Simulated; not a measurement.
def2 core potentials replace the inner electrons of In.

Species: In11P11H28 rod of 4 cages (charge 0, multiplicity 1).

Level of theory: PBE-D3(BJ)/def2-SVP. No frequencies were computed at this level.

Input:
```yaml
crystal:
  periodic: [false, false, false]
  atoms:
    - { symbol: In, position_ang: [0.712896, -1.80987, -0.962754] }
    - { symbol: P, position_ang: [-0.750091, -3.677439, 0.109308] }
    - { symbol: P, position_ang: [-0.931834, -0.377443, -2.279552] }
    - { symbol: P, position_ang: [1.931971, -0.582566, 1.092747] }
    - { symbol: In, position_ang: [-2.630855, -5.257919, -0.956839] }
    - { symbol: In, position_ang: [-1.687299, -2.442256, -3.664704] }
    - { symbol: In, position_ang: [-2.667877, -2.608089, 1.457702] }
    - { symbol: In, position_ang: [-2.358606, 1.066368, -0.70026] }
    - { symbol: In, position_ang: [0.506343, 0.945006, -3.912861] }
    - { symbol: In, position_ang: [0.581664, 0.746982, 2.951778] }
    - { symbol: In, position_ang: [3.761014, 0.379033, -0.43424] }
    - { symbol: P, position_ang: [-3.710271, -3.391919, -2.33699] }
    - { symbol: P, position_ang: [-3.975888, -0.677212, 0.350292] }
    - { symbol: P, position_ang: [-1.212116, -1.017115, 3.5745] }
    - { symbol: P, position_ang: [-0.60142, 2.097131, 0.972025] }
    - { symbol: P, position_ang: [2.397231, 1.722373, -2.164445] }
    - { symbol: In, position_ang: [-5.567519, -2.471838, -0.793333] }
    - { symbol: In, position_ang: [0.68165, 3.224281, -0.977751] }
    - { symbol: P, position_ang: [2.381486, 2.623043, 3.798673] }
    - { symbol: P, position_ang: [4.981264, 2.315081, 1.064643] }
    - { symbol: In, position_ang: [4.016199, 4.308649, 2.485401] }
    - { symbol: P, position_ang: [2.292174, 4.912241, 0.642422] }
    - { symbol: H, position_ang: [2.19691, -2.218452, -1.828097] }
    - { symbol: H, position_ang: [-0.052838, -4.201817, 1.203814] }
    - { symbol: H, position_ang: [2.630873, -1.634286, 1.685553] }
    - { symbol: H, position_ang: [-1.850724, -6.472957, -1.871064] }
    - { symbol: H, position_ang: [-3.501222, -5.597676, 0.505638] }
    - { symbol: H, position_ang: [-0.382373, -3.55036, -3.415974] }
    - { symbol: H, position_ang: [-2.168761, -1.848739, -5.193017] }
    - { symbol: H, position_ang: [-3.360871, -3.440601, 2.828921] }
    - { symbol: H, position_ang: [-3.060184, 2.428953, -1.526018] }
    - { symbol: H, position_ang: [1.271097, -0.069119, -5.047776] }
    - { symbol: H, position_ang: [-0.166557, 2.50239, -4.216144] }
    - { symbol: H, position_ang: [5.067092, -0.611363, -0.97382] }
    - { symbol: H, position_ang: [-4.389727, -4.139391, -3.292623] }
    - { symbol: H, position_ang: [-4.493758, -0.12525, 1.524902] }
    - { symbol: H, position_ang: [-1.331246, -0.843181, 4.957129] }
    - { symbol: H, position_ang: [-0.21478, -1.99543, 3.722948] }
    - { symbol: H, position_ang: [-1.305236, 3.213434, 1.427989] }
    - { symbol: H, position_ang: [3.252877, 2.739919, -2.599969] }
    - { symbol: H, position_ang: [-6.828046, -1.702016, -1.651257] }
    - { symbol: H, position_ang: [-5.790999, -3.552051, 0.540233] }
    - { symbol: H, position_ang: [-0.210464, 4.469365, -1.779733] }
    - { symbol: H, position_ang: [2.125197, 2.968519, 5.124526] }
    - { symbol: H, position_ang: [3.361406, 1.687903, 4.149565] }
    - { symbol: H, position_ang: [6.212794, 1.878696, 1.539002] }
    - { symbol: H, position_ang: [5.547714, 3.062759, 0.033323] }
    - { symbol: H, position_ang: [5.014193, 5.317511, 3.520575] }
    - { symbol: H, position_ang: [1.412311, 5.721649, 1.354836] }
    - { symbol: H, position_ang: [2.865529, 5.984239, -0.034339] }
basis:
  gaussian: { orbitals: def2-svp }
hamiltonian:
  xc: pbe
  dispersion: d3bj
relax:
  max_steps: 150
  f_tol: 0.02
scf:
  lower_state_search: "off"
```

Output:

```
[...]
mean field evaluation 128: about -159474.0371 eV, gradient 1.0e0 eV
mean field -159473.95081113 eV, -5860.5595969829 hartree, gradient 1.9e-6 eV, S^2 0.000000; 0 other end points of the search recorded, 0 dependent functions left out
reference -159473.95096098 eV, -5860.5596024898 hartree; 212, 212 occupied and 412, 412 virtual orbitals, 7377 factors
relax step  16: F+E_penalty+E_count = -159477.32641339 eV  Δ(F+E_penalty+E_count) = -8.508e-4 eV  max|allowed force component| = 2.480e-2 eV/Å  Δτ_max = 0.0382 Å  (20 SCF iters, accepted)
these checks for a lower state are left out or cut short: stability, starts, cluster_reference, orbital_swaps, neighbouring_geometries, increment
7377 factors; their error is unknown
mean field -159473.94872573 eV, -5860.5595203456 hartree, gradient 2.1e-6 eV, S^2 0.000000; 0 other end points of the search recorded, 0 dependent functions left out
reference -159473.94887558 eV, -5860.5595258526 hartree; 212, 212 occupied and 412, 412 virtual orbitals, 7377 factors
relax step  17: F+E_penalty+E_count = -159477.32494708 eV  Δ(F+E_penalty+E_count) = +1.466e-3 eV  max|allowed force component| = 6.227e-2 eV/Å  Δτ_max = 0.1100 Å  (19 SCF iters, rejected (line search))
these checks for a lower state are left out or cut short: stability, starts, cluster_reference, orbital_swaps, neighbouring_geometries, increment
7377 factors; their error is unknown
mean field -159473.95206888 eV, -5860.5596432042 hartree, gradient 2.0e-6 eV, S^2 0.000000; 0 other end points of the search recorded, 0 dependent functions left out
reference -159473.95221874 eV, -5860.5596487114 hartree; 212, 212 occupied and 412, 412 virtual orbitals, 7377 factors
relax step  18: F+E_penalty+E_count = -159477.32679253 eV  Δ(F+E_penalty+E_count) = -3.791e-4 eV  max|allowed force component| = 3.054e-2 eV/Å  Δτ_max = 0.0538 Å  (19 SCF iters, accepted)
these checks for a lower state are left out or cut short: stability, starts, cluster_reference, orbital_swaps, neighbouring_geometries, increment
7377 factors; their error is unknown
mean field -159473.95210662 eV, -5860.5596445913 hartree, gradient 2.1e-6 eV, S^2 0.000000; 0 other end points of the search recorded, 0 dependent functions left out
reference -159473.95225657 eV, -5860.5596501015 hartree; 212, 212 occupied and 412, 412 virtual orbitals, 7377 factors
relax step  19: F+E_penalty+E_count = -159477.32689263 eV  Δ(F+E_penalty+E_count) = -1.001e-4 eV  max|allowed force component| = 5.557e-2 eV/Å  Δτ_max = 0.0968 Å  (19 SCF iters, accepted)
these checks for a lower state are left out or cut short: stability, starts, cluster_reference, orbital_swaps, neighbouring_geometries, increment
7377 factors; their error is unknown
mean field evaluation 160: about -159473.9522 eV, gradient 4.8e-4 eV
mean field -159473.95217901 eV, -5860.5596472514 hartree, gradient 2.1e-6 eV, S^2 0.000000; 0 other end points of the search recorded, 0 dependent functions left out
reference -159473.95232888 eV, -5860.5596527592 hartree; 212, 212 occupied and 412, 412 virtual orbitals, 7377 factors
relax step  20: F+E_penalty+E_count = -159477.32474623 eV  Δ(F+E_penalty+E_count) = +2.146e-3 eV  max|allowed force component| = 4.356e-2 eV/Å  Δτ_max = 0.0760 Å  (19 SCF iters, rejected (line search))
these checks for a lower state are left out or cut short: stability, starts, cluster_reference, orbital_swaps, neighbouring_geometries, increment
7377 factors; their error is unknown
mean field -159473.95472061 eV, -5860.5597406534 hartree, gradient 1.9e-6 eV, S^2 0.000000; 0 other end points of the search recorded, 0 dependent functions left out
reference -159473.95487051 eV, -5860.5597461621 hartree; 212, 212 occupied and 412, 412 virtual orbitals, 7377 factors
relax step  21: F+E_penalty+E_count = -159477.32918850 eV  Δ(F+E_penalty+E_count) = -2.296e-3 eV  max|allowed force component| = 2.683e-2 eV/Å  Δτ_max = 0.0191 Å  (20 SCF iters, accepted)
these checks for a lower state are left out or cut short: stability, starts, cluster_reference, orbital_swaps, neighbouring_geometries, increment
7377 factors; their error is unknown
mean field -159473.95501595 eV, -5860.5597515072 hartree, gradient 1.8e-6 eV, S^2 0.000000; 0 other end points of the search recorded, 0 dependent functions left out
reference -159473.95516586 eV, -5860.5597570160 hartree; 212, 212 occupied and 412, 412 virtual orbitals, 7377 factors
relax step  22: F+E_penalty+E_count = -159477.32942789 eV  Δ(F+E_penalty+E_count) = -2.394e-4 eV  max|allowed force component| = 2.668e-2 eV/Å  Δτ_max = 0.0190 Å  (14 SCF iters, accepted)
these checks for a lower state are left out or cut short: stability, starts, cluster_reference, orbital_swaps, neighbouring_geometries, increment
7377 factors; their error is unknown
mean field -159473.95567330 eV, -5860.5597756641 hartree, gradient 2.0e-6 eV, S^2 0.000000; 0 other end points of the search recorded, 0 dependent functions left out
reference -159473.95582321 eV, -5860.5597811733 hartree; 212, 212 occupied and 412, 412 virtual orbitals, 7377 factors
relax step  23: F+E_penalty+E_count = -159477.32991404 eV  Δ(F+E_penalty+E_count) = -4.862e-4 eV  max|allowed force component| = 2.558e-2 eV/Å  Δτ_max = 0.0596 Å  (19 SCF iters, accepted)
these checks for a lower state are left out or cut short: stability, starts, cluster_reference, orbital_swaps, neighbouring_geometries, increment
7377 factors; their error is unknown
mean field -159473.95595975 eV, -5860.5597861909 hartree, gradient 2.1e-6 eV, S^2 0.000000; 0 other end points of the search recorded, 0 dependent functions left out
reference -159473.95610966 eV, -5860.5597917001 hartree; 212, 212 occupied and 412, 412 virtual orbitals, 7377 factors
relax step  24: F+E_penalty+E_count = -159477.33018201 eV  Δ(F+E_penalty+E_count) = -2.680e-4 eV  max|allowed force component| = 1.840e-2 eV/Å  Δτ_max = 0.0334 Å  (20 SCF iters, accepted)
these checks for a lower state are left out or cut short: stability, starts, cluster_reference, orbital_swaps, neighbouring_geometries, increment
7377 factors; their error is unknown
mean field evaluation 192: about -159473.9562 eV, gradient 1.5e-1 eV
mean field -159473.95628025 eV, -5860.5597979692 hartree, gradient 2.1e-6 eV, S^2 0.000000; 0 other end points of the search recorded, 0 dependent functions left out
reference -159473.95643017 eV, -5860.5598034786 hartree; 212, 212 occupied and 412, 412 virtual orbitals, 7377 factors
relax step  25: F+E_penalty+E_count = -159477.33051094 eV  Δ(F+E_penalty+E_count) = -3.289e-4 eV  max|allowed force component| = 1.909e-2 eV/Å  Δτ_max = 0.0504 Å  (20 SCF iters, accepted)
these checks for a lower state are left out or cut short: stability, starts, cluster_reference, orbital_swaps, neighbouring_geometries, increment
7377 factors; their error is unknown
mean field -159473.95654368 eV, -5860.5598076503 hartree, gradient 2.6e-6 eV, S^2 0.000000; 0 other end points of the search recorded, 0 dependent functions left out
reference -159473.95669360 eV, -5860.5598131596 hartree; 212, 212 occupied and 412, 412 virtual orbitals, 7377 factors
relax step  26: F+E_penalty+E_count = -159477.33069012 eV  Δ(F+E_penalty+E_count) = -1.792e-4 eV  max|allowed force component| = 1.894e-2 eV/Å  Δτ_max = 0.0263 Å  (14 SCF iters, accepted)
these checks for a lower state are left out or cut short: stability, starts, cluster_reference, orbital_swaps, neighbouring_geometries, increment
7377 factors; their error is unknown
mean field -159473.95623544 eV, -5860.5597963223 hartree, gradient 2.1e-6 eV, S^2 0.000000; 0 other end points of the search recorded, 0 dependent functions left out
reference -159473.95638535 eV, -5860.5598018316 hartree; 212, 212 occupied and 412, 412 virtual orbitals, 7377 factors
relax step  27: F+E_penalty+E_count = -159477.33033218 eV  Δ(F+E_penalty+E_count) = +3.579e-4 eV  max|allowed force component| = 3.040e-2 eV/Å  Δτ_max = 0.0669 Å  (19 SCF iters, rejected (line search))
these checks for a lower state are left out or cut short: stability, starts, cluster_reference, orbital_swaps, neighbouring_geometries, increment
7377 factors; their error is unknown
mean field -159473.95710121 eV, -5860.5598281391 hartree, gradient 2.1e-6 eV, S^2 0.000000; 0 other end points of the search recorded, 0 dependent functions left out
reference -159473.95725112 eV, -5860.5598336479 hartree; 212, 212 occupied and 412, 412 virtual orbitals, 7377 factors
relax step  28: F+E_penalty+E_count = -159477.33076145 eV  Δ(F+E_penalty+E_count) = -7.132e-5 eV  max|allowed force component| = 1.561e-2 eV/Å  Δτ_max = 0.0330 Å  (20 SCF iters, accepted)
Total energy: -159477.33091135 eV, -5860.6838133747 hartree
Atom 0 at     0.679498    -2.377558    -0.973425 Å, force     0.003308     0.001298     0.003052 eV/Å
Atom 1 at    -0.862038    -3.695634     0.609174 Å, force    -0.007978     0.006266    -0.011594 eV/Å
Atom 2 at    -0.698060    -0.713667    -2.289069 Å, force    -0.011453    -0.008001     0.002615 eV/Å
Atom 3 at     2.183136    -0.729696     0.585674 Å, force     0.008144    -0.000927    -0.001490 eV/Å
Atom 4 at    -2.331509    -5.459462    -0.796220 Å, force    -0.000792    -0.003795     0.004424 eV/Å
Atom 5 at    -2.192841    -2.250704    -3.892903 Å, force    -0.002179     0.001447    -0.001400 eV/Å
Atom 6 at    -2.480036    -2.454628     2.128058 Å, force     0.000100     0.000753     0.010429 eV/Å
Atom 7 at    -2.373253     0.675181    -0.999952 Å, force     0.001447     0.003252     0.004268 eV/Å
Atom 8 at     0.725682     0.693863    -3.921531 Å, force     0.004480     0.002456     0.002728 eV/Å
Atom 9 at     0.702804     0.723307     2.022871 Å, force    -0.000494    -0.002214     0.002695 eV/Å
Atom 10 at     3.781994     0.704554    -0.819908 Å, force    -0.004299     0.001170    -0.000481 eV/Å
Atom 11 at    -3.576152    -3.598550    -2.123313 Å, force     0.010544     0.012050    -0.001500 eV/Å
Atom 12 at    -3.708044    -0.853327     0.581097 Å, force     0.006707    -0.010413    -0.015611 eV/Å
Atom 13 at    -0.799500    -0.765641     3.470969 Å, force    -0.000526     0.003373     0.001690 eV/Å
Atom 14 at    -0.741237     2.192130     0.565051 Å, force    -0.002516     0.001745     0.002954 eV/Å
Atom 15 at     2.184082     2.184374    -2.138469 Å, force     0.002231     0.002350    -0.005346 eV/Å
Atom 16 at    -5.453431    -2.328885    -0.842414 Å, force     0.003097    -0.000449     0.002737 eV/Å
Atom 17 at     0.699949     3.789745    -0.833868 Å, force     0.000626    -0.002843    -0.000234 eV/Å
Atom 18 at     2.181025     2.204176     3.657319 Å, force     0.000593    -0.000106    -0.000058 eV/Å
Atom 19 at     5.018887     2.276478     1.015129 Å, force    -0.007915    -0.002776    -0.004157 eV/Å
Atom 20 at     3.899025     3.913865     2.681390 Å, force    -0.001028    -0.000945     0.001990 eV/Å
Atom 21 at     2.277692     5.027813     0.995511 Å, force    -0.003193     0.000313    -0.002752 eV/Å
Atom 22 at     1.912247    -3.330620    -1.747407 Å, force     0.000686    -0.000899    -0.001101 eV/Å
Atom 23 at     0.001789    -4.414057     1.501184 Å, force    -0.001736     0.000697     0.000350 eV/Å
Atom 24 at     3.012717    -1.423828     1.529863 Å, force    -0.002247    -0.000135     0.002682 eV/Å
Atom 25 at    -1.174571    -6.292895    -1.798952 Å, force     0.000432     0.000025    -0.001905 eV/Å
Atom 26 at    -3.370472    -6.177541     0.409588 Å, force    -0.001335    -0.002668     0.002113 eV/Å
Atom 27 at    -1.041143    -3.322211    -4.651596 Å, force    -0.000257    -0.001438     0.000777 eV/Å
Atom 28 at    -3.253908    -1.129008    -4.708280 Å, force    -0.000570     0.001752    -0.000604 eV/Å
Atom 29 at    -3.295570    -3.256547     3.434499 Å, force    -0.000444    -0.001307    -0.000412 eV/Å
Atom 30 at    -3.316842     1.905298    -1.789873 Å, force    -0.001176    -0.000262    -0.003161 eV/Å
Atom 31 at     1.996773    -0.267701    -4.622832 Å, force    -0.000826    -0.000027    -0.000573 eV/Å
Atom 32 at    -0.229377     1.945717    -4.664262 Å, force    -0.000560    -0.001001     0.001221 eV/Å
Atom 33 at     5.131469    -0.059588    -1.598028 Å, force     0.002212    -0.000321     0.000558 eV/Å
Atom 34 at    -4.376779    -4.408705    -2.999613 Å, force    -0.000581    -0.001280     0.000821 eV/Å
Atom 35 at    -4.439060     0.017316     1.455976 Å, force     0.001274    -0.000674     0.001491 eV/Å
Atom 36 at    -1.432398     0.130711     4.393055 Å, force    -0.000391    -0.001312     0.000060 eV/Å
Atom 37 at     0.086924    -1.393820     4.405652 Å, force     0.000250    -0.000682    -0.000037 eV/Å
Atom 38 at    -1.448547     3.020561     1.500362 Å, force     0.000622     0.000222     0.001163 eV/Å
Atom 39 at     3.064428     3.058992    -2.859997 Å, force     0.000693     0.000927     0.000478 eV/Å
Atom 40 at    -6.256875    -1.175572    -1.873289 Å, force    -0.001445     0.002134    -0.002061 eV/Å
Atom 41 at    -6.203036    -3.352294     0.356912 Å, force    -0.002901    -0.001671     0.003302 eV/Å
Atom 42 at    -0.061190     5.139090    -1.615540 Å, force     0.002041     0.000483     0.000088 eV/Å
Atom 43 at     1.347084     2.892168     4.595795 Å, force     0.000366     0.000273    -0.001431 eV/Å
Atom 44 at     2.870009     1.367839     4.592893 Å, force    -0.001645    -0.000770    -0.000430 eV/Å
Atom 45 at     5.915670     1.489002     1.807847 Å, force     0.003954    -0.000664     0.003516 eV/Å
Atom 46 at     6.022043     3.068980     0.368312 Å, force     0.002400     0.002464    -0.002421 eV/Å
Atom 47 at     4.832932     4.851998     3.795329 Å, force     0.000722     0.001785     0.000518 eV/Å
Atom 48 at     1.501715     5.949409     1.771480 Å, force     0.001781     0.000042     0.000606 eV/Å
Atom 49 at     3.086615     6.008741     0.334636 Å, force    -0.000222     0.000306    -0.000565 eV/Å
Dipole moment:     2.577952     2.604009     2.770756 e Å
Checks for a lower state left out: stability, starts, cluster_reference, orbital_swaps, neighbouring_geometries, increment
```

Cost: very roughly 50 core-minutes.
